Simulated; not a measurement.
Born–Oppenheimer molecular dynamics of C₂H₄NSi (8 atoms, charge 1, multiplicity 1). It starts from a relaxed structure.

Level of theory: RKS PBE0/def2-SVP.

```yaml
ensemble: NVT, Langevin thermostat
time_step: 0.5 fs
steps_asked: 300
set_temperature: 400 K
friction: 0.02 /fs
seed: 198334
```

Frames 10 fs apart, positions in Å, forces in eV/Å.

Velocities at 5.0 fs (Å/ps):

```
C 8.51 1.24 2.98
C 5.57 -6.37 8.96
N 0.44 -1.20 -5.25
Si -2.85 1.96 -3.25
H -7.93 9.52 1.12
H 20.02 13.44 4.98
H -14.46 -12.75 -17.62
H 17.64 -7.31 8.73
```

```xyz
8
Properties=species:S:1:pos:R:3:forces:R:3 time_fs=5.0 energy_less_start_eV=0.137 T=289
C 2.155 -1.117 -1.573 0.77 -0.61 -0.98
C 1.477 -0.553 -0.601 -1.52 1.20 1.63
N 0.718 0.044 0.224 0.45 -0.52 -0.08
Si -1.189 0.275 0.201 0.06 -1.15 -0.03
H 1.156 0.452 1.070 0.34 -0.06 -0.15
H -1.433 -0.392 -1.131 -0.20 0.40 0.50
H -1.625 -0.524 1.457 0.33 0.64 -0.87
H -1.173 1.746 0.329 -0.23 0.09 -0.02
8
Properties=species:S:1:pos:R:3:forces:R:3 time_fs=15.0 energy_less_start_eV=0.173 T=255
C 2.238 -1.111 -1.577 -0.41 0.29 0.89
C 1.530 -0.617 -0.531 -0.37 -0.16 -1.24
N 0.709 0.021 0.186 0.71 -0.31 0.61
Si -1.205 0.290 0.168 0.33 0.25 -1.05
H 1.189 0.475 0.980 -0.06 0.23 0.23
H -1.421 -0.148 -1.279 -0.18 0.30 0.86
H -1.720 -0.568 1.265 0.12 -0.05 -0.07
H -1.176 1.764 0.511 -0.14 -0.56 -0.24
8
Properties=species:S:1:pos:R:3:forces:R:3 time_fs=25.0 energy_less_start_eV=0.212 T=229
C 2.297 -1.094 -1.559 0.20 -0.20 -0.09
C 1.552 -0.657 -0.544 0.41 -0.48 -0.81
N 0.774 -0.039 0.192 -1.64 1.37 0.89
Si -1.222 0.306 0.102 0.93 -0.64 0.34
H 1.197 0.520 0.962 0.09 -0.31 -0.05
H -1.636 0.106 -1.262 -0.03 -0.33 -0.80
H -1.664 -0.630 1.132 -0.11 -0.35 0.21
H -1.242 1.677 0.525 0.16 0.93 0.32
8
Properties=species:S:1:pos:R:3:forces:R:3 time_fs=35.0 energy_less_start_eV=0.155 T=495
C 2.369 -1.111 -1.524 -0.20 -0.01 0.22
C 1.546 -0.667 -0.564 -0.54 0.45 0.36
N 0.777 -0.046 0.232 -0.10 -0.10 -1.25
Si -1.220 0.307 0.018 1.17 0.16 0.88
H 1.282 0.429 0.998 -0.14 -0.03 0.32
H -1.501 0.108 -1.390 0.05 -0.14 -0.58
H -1.659 -0.726 0.963 -0.23 -0.17 0.14
H -1.246 1.703 0.532 0.00 -0.16 -0.08
8
Properties=species:S:1:pos:R:3:forces:R:3 time_fs=45.0 energy_less_start_eV=0.196 T=443
C 2.416 -1.156 -1.460 -0.41 0.11 0.31
C 1.534 -0.675 -0.566 -0.15 0.48 0.35
N 0.765 -0.064 0.234 -0.52 -0.54 -1.11
Si -1.199 0.303 -0.060 1.02 -0.53 0.04
H 1.187 0.254 1.107 0.33 0.14 0.53
H -1.125 0.079 -1.550 -0.30 0.31 0.49
H -1.764 -0.908 0.694 0.19 0.89 -0.27
H -1.252 1.713 0.531 -0.16 -0.85 -0.35
8
Properties=species:S:1:pos:R:3:forces:R:3 time_fs=55.0 energy_less_start_eV=0.167 T=496
C 2.421 -1.214 -1.363 -0.10 0.00 0.08
C 1.529 -0.698 -0.507 1.13 -0.66 -1.34
N 0.714 -0.117 0.214 -1.66 0.28 0.73
Si -1.151 0.280 -0.130 0.45 -0.59 -1.20
H 1.047 0.102 1.142 0.44 0.36 1.06
H -0.990 0.284 -1.603 -0.36 -0.26 0.01
H -1.919 -0.770 0.571 0.12 -0.16 0.00
H -1.311 1.605 0.373 -0.02 1.03 0.66
8
Properties=species:S:1:pos:R:3:forces:R:3 time_fs=65.0 energy_less_start_eV=0.152 T=433
C 2.434 -1.276 -1.274 0.35 -0.21 -0.29
C 1.523 -0.742 -0.471 -1.61 0.98 0.98
N 0.614 -0.193 0.247 1.89 -1.16 -0.81
Si -1.123 0.264 -0.177 -0.11 1.57 -0.50
H 0.906 -0.032 1.216 0.11 0.12 0.50
H -1.113 0.295 -1.635 0.01 0.07 -0.39
H -1.888 -0.764 0.411 -0.77 -1.34 0.70
H -1.285 1.533 0.585 0.12 -0.03 -0.19
8
Properties=species:S:1:pos:R:3:forces:R:3 time_fs=75.0 energy_less_start_eV=0.208 T=283
C 2.415 -1.333 -1.204 -0.22 0.12 0.11
C 1.478 -0.766 -0.432 1.04 -0.61 -0.50
N 0.601 -0.276 0.302 -0.13 0.51 0.24
Si -1.122 0.268 -0.200 -0.76 -0.17 0.84
H 0.864 -0.041 1.279 0.05 -0.25 -0.04
H -1.126 0.390 -1.709 0.07 0.08 0.69
H -1.871 -0.961 0.372 0.31 0.91 -0.42
H -1.090 1.467 0.774 -0.37 -0.60 -0.92
8
Properties=species:S:1:pos:R:3:forces:R:3 time_fs=85.0 energy_less_start_eV=0.044 T=266
C 2.397 -1.343 -1.181 0.08 -0.03 -0.12
C 1.476 -0.772 -0.404 0.00 -0.15 0.22
N 0.577 -0.319 0.348 0.43 0.42 -0.10
Si -1.133 0.265 -0.210 -0.29 -0.20 0.01
H 0.853 -0.143 1.336 -0.09 -0.21 -0.08
H -1.017 0.456 -1.663 0.11 -0.03 -0.14
H -1.923 -0.905 0.227 -0.16 0.01 0.06
H -1.249 1.480 0.604 -0.09 0.21 0.17
8
Properties=species:S:1:pos:R:3:forces:R:3 time_fs=95.0 energy_less_start_eV=0.086 T=231
C 2.393 -1.326 -1.218 -0.24 0.18 0.16
C 1.484 -0.775 -0.398 -0.54 0.32 0.84
N 0.593 -0.325 0.396 0.71 -0.65 -0.91
Si -1.131 0.250 -0.219 -0.11 -0.44 0.16
H 0.804 -0.401 1.415 -0.03 0.13 -0.27
H -0.959 0.431 -1.640 0.29 0.03 -0.70
H -1.966 -0.908 0.141 -0.04 -0.21 0.17
H -1.400 1.456 0.523 -0.03 0.64 0.55
8
Properties=species:S:1:pos:R:3:forces:R:3 time_fs=105.0 energy_less_start_eV=0.155 T=228
C 2.376 -1.312 -1.257 -0.91 0.74 0.86
C 1.496 -0.722 -0.396 1.82 -1.03 -1.39
N 0.608 -0.367 0.394 -1.47 0.26 0.52
Si -1.156 0.242 -0.212 0.84 -0.14 -1.22
H 0.733 -0.612 1.391 0.19 0.15 0.11
H -0.761 0.395 -1.675 -0.35 0.06 0.74
H -1.884 -0.999 0.077 -0.23 -0.19 0.16
H -1.539 1.442 0.541 0.10 0.15 0.22
8
Properties=species:S:1:pos:R:3:forces:R:3 time_fs=115.0 energy_less_start_eV=0.208 T=108
C 2.339 -1.293 -1.258 0.91 -0.50 -0.94
C 1.531 -0.707 -0.409 -1.93 0.93 1.83
N 0.577 -0.414 0.391 0.92 -0.60 -1.24
Si -1.159 0.221 -0.205 0.93 0.80 -0.11
H 0.724 -0.782 1.341 -0.04 0.19 0.41
H -0.682 0.542 -1.614 -0.63 -0.26 0.59
H -1.855 -1.027 0.167 -0.28 -0.05 -0.22
H -1.461 1.417 0.675 0.10 -0.51 -0.32
```

Of the whole run (150 fs, mean temperature of the second half 224 K): The mean temperature of the second half is 44 % below the set value. A run of 0.15 ps of so small a system gives no equilibrium averages. Limits of this set-up: the dipole of an ion depends on the origin.

Run time: 8.5 min on 1 CPU thread of a shared host.
